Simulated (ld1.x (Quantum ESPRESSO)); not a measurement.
**Building the PAW potential for Es (Z = 99) (PBE, fully relativistic).**

ld1.x (Quantum ESPRESSO) 7.5 input, shortened:

```
&input
   title='Es', zed=99., rel=2, dft='PBE', iswitch=3,
   config='[Rn] 5f11 6d0 7s1 7p1', rel_dist='average'
 /
 &inputp
   pseudotype=3, lpaw=.true., tm=.true., lloc=-2, rcloc=3.40,
   nlcc=.true., new_core_ps=.true., rcore=0.55,
   which_augfun='BESSEL', rmatch_augfun=0.40
 /
8
6S  1  0   2.00   0.00  0.55  0.70  0.0
7S  2  0   1.00   0.00  0.55  0.70  0.0
6P  2  1   6.00   0.00  2.15  2.40  0.0
7P  3  1   1.00   0.00  2.15  2.40  0.0
6D  3  2   0.00   0.00  2.85  3.55  0.0
6D  3  2   0.00   2.20  2.85  3.55  0.0
5F  4  3  11.00   0.00  0.75  0.90  0.0
5F  4  3   0.00   0.15  0.75  0.90  0.0
 &test
   configts(1)='5f11 6s2 6p6 6d0 7s1 7p1'
 /
```

Open shells are filled in proportion to 2j + 1 (rel_dist='average').

All-electron outer shells of the reference configuration (PBE, scalar-relativistic, ld1.x):

| shell | level (eV) | outermost node (bohr) | outermost maximum (bohr) |
| --- | --- | --- | --- |
| 5p | -273.96 | 0.36 | 0.62 |
| 5d | -133.33 | 0.38 | 0.69 |
| 6s | -60.08 | 0.67 | 1.17 |
| 6p | -26.43 | 0.77 | 1.43 |
| 5f | -6.41 | 0.38 | 0.84 |
| 7s | -5.14 | 1.53 | 3.13 |
| 6d | -1.89 | 0.93 | 2.29 |
| 7p | -1.65 | 2.01 | 4.85 |

Task: Is a potential produced?

Result: No. ld1.x (Quantum ESPRESSO) 7.5 stopped with "new_paw_hamiltonian: negative rho": the spherical valence density built from the smooth waves and the augmentation charge turned negative at some radius.

The calculation behind this lasted 0.31 s of wall time on one thread (processor not recorded).
